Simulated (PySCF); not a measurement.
**Basis-set dependence of LiAt at PBE0**

PySCF, UKS reference; singlet, unpaired electrons none; De to Li + At without counterpoise correction.

```
                     basis                           relativity  functions  Re (Å)  ωe (cm⁻¹)  De (eV)  μ (D)
        cc-pVDZ/cc-pVDZ-PP  scalar-relativistic core potentials         37   2.501        464     3.38  -6.89
                 def2-SVPD  scalar-relativistic core potentials         47   2.482        463     3.46  -7.15
aug-cc-pVDZ/aug-cc-pVDZ-PP  scalar-relativistic core potentials         55   2.498        460     3.40  -7.14
```

Problem. How does each smaller set differ from the one with most functions, aug-cc-pVDZ/aug-cc-pVDZ-PP?

Solution. cc-pVDZ/cc-pVDZ-PP: +0.3 pm, +0.9 % in ωe, -0.02 eV in De; def2-SVPD: -1.6 pm, +0.7 % in ωe, +0.06 eV in De. All at PBE0; the set with most functions is neither the basis-set limit nor always the best.

A positive dipole means Li(−)At(+). Spin–orbit coupling is left out, which matters for elements this heavy, above all for dissociation energies.
